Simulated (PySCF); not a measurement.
Isomers of C3H11NO2Si2, mass 149.033 u with the commonest isotopes. Theory: PBE0/pcSseg-1 in PySCF (dipole) on a GFN2-xTB geometry, gas phase. One conformer each, none proved a minimum here; rigid rotors.

Question: Order these by out-of-plane moment Σ m c² = (Ia + Ib − Ic)/2, largest first.
A. `[CH3:1][NH:2][C:3](=[O:4])[C@H:5]([SiH3:6])[O:7][SiH3:8]` with C1–N2–C3–O4 -1°, N2–C3–C5–Si6 -78°, C3–C5–O7–Si8 13°
B. `[CH3:1][C@H:2]([CH:3]=[O:4])[O:5][SiH2:6][NH:7][SiH3:8]` with C1–C2–C3–O4 -115°, C1–C2–O5–Si6 105°, C2–O5–Si6–N7 -167°, O5–Si6–N7–Si8 -170°
C. `[CH3:1][C:2](=[O:3])[O:4][SiH2:5][CH2:6][NH:7][SiH3:8]` with C1–C2–O4–Si5 180°, C2–O4–Si5–C6 179°, O4–Si5–C6–N7 180°, Si5–C6–N7–Si8 -88°
D. `[CH2:1]=[CH:2][CH2:3][SiH2:4][O:5][Si@@H:6]([NH2:7])[OH:8]` with C1–C2–C3–Si4 -108°, C2–C3–Si4–O5 -60°, C3–Si4–O5–Si6 34°, Si4–O5–Si6–N7 -163°, O5–Si6–N7–H -44° and 180°

Answer: A (36.71 u·Å²), D (35.73 u·Å²), C (35.41 u·Å²), B (23.63 u·Å²).

Question: Order these by radius of gyration √(Σ m r²/M), largest first.
A. `[CH3:1][C@H:2]([CH:3]=[O:4])[O:5][SiH2:6][NH:7][SiH3:8]` with C1–C2–C3–O4 -115°, C1–C2–O5–Si6 105°, C2–O5–Si6–N7 -167°, O5–Si6–N7–Si8 -170°
B. `[CH2:1]=[CH:2][CH2:3][SiH2:4][O:5][Si@@H:6]([NH2:7])[OH:8]` with C1–C2–C3–Si4 -108°, C2–C3–Si4–O5 -60°, C3–Si4–O5–Si6 34°, Si4–O5–Si6–N7 -163°, O5–Si6–N7–H -44° and 180°
C. `[CH3:1][NH:2][C:3](=[O:4])[C@H:5]([SiH3:6])[O:7][SiH3:8]` with C1–N2–C3–O4 -1°, N2–C3–C5–Si6 -78°, C3–C5–O7–Si8 13°
D. `[CH3:1][C:2](=[O:3])[O:4][SiH2:5][CH2:6][NH:7][SiH3:8]` with C1–C2–O4–Si5 180°, C2–O4–Si5–C6 179°, O4–Si5–C6–N7 180°, Si5–C6–N7–Si8 -88°

Answer: D (2.727 Å), A (2.453 Å), B (2.316 Å), C (2.171 Å).

Question: Order these by rotational constant C, largest first.
A. `[CH3:1][C@H:2]([CH:3]=[O:4])[O:5][SiH2:6][NH:7][SiH3:8]` with C1–C2–C3–O4 -115°, C1–C2–O5–Si6 105°, C2–O5–Si6–N7 -167°, O5–Si6–N7–Si8 -170°
B. `[CH3:1][NH:2][C:3](=[O:4])[C@H:5]([SiH3:6])[O:7][SiH3:8]` with C1–N2–C3–O4 -1°, N2–C3–C5–Si6 -78°, C3–C5–O7–Si8 13°
C. `[CH2:1]=[CH:2][CH2:3][SiH2:4][O:5][Si@@H:6]([NH2:7])[OH:8]` with C1–C2–C3–Si4 -108°, C2–C3–Si4–O5 -60°, C3–Si4–O5–Si6 34°, Si4–O5–Si6–N7 -163°, O5–Si6–N7–H -44° and 180°
D. `[CH3:1][C:2](=[O:3])[O:4][SiH2:5][CH2:6][NH:7][SiH3:8]` with C1–C2–O4–Si5 180°, C2–O4–Si5–C6 179°, O4–Si5–C6–N7 180°, Si5–C6–N7–Si8 -88°

Answer: B (759.5 MHz), C (661.5 MHz), A (579.0 MHz), D (471.2 MHz).

```
                     SMILES  point group  Ia (u·Å²)  Ib (u·Å²)  Ic (u·Å²)      κ  μa (D)  μb (D)  μc (D)
     C=CC[SiH2]O[Si@@H](N)O           C1     219.57     615.83     763.95  -0.81    1.35    0.56    0.83
CNC(=O)[C@H]([SiH3])O[SiH3]           C1     292.76     446.10     665.43  -0.23    4.59    2.12    1.18
  C[C@H](C=O)O[SiH2]N[SiH3]           C1     147.45     772.68     872.88  -0.95    3.42    2.11    0.58
      CC(=O)O[SiH2]CN[SiH3]           C1     108.70    1034.67    1072.55  -0.99    0.06    1.86    0.25
```

Cost: 4 timed runs behind this (PBE0/pcSseg-1 NMR shielding; inputs of 19 atoms) took 42 to 88 s of wall time each, on one thread of Arm Neoverse N1 or Arm Neoverse V1. The hosts were shared with other jobs, which can slow a run.
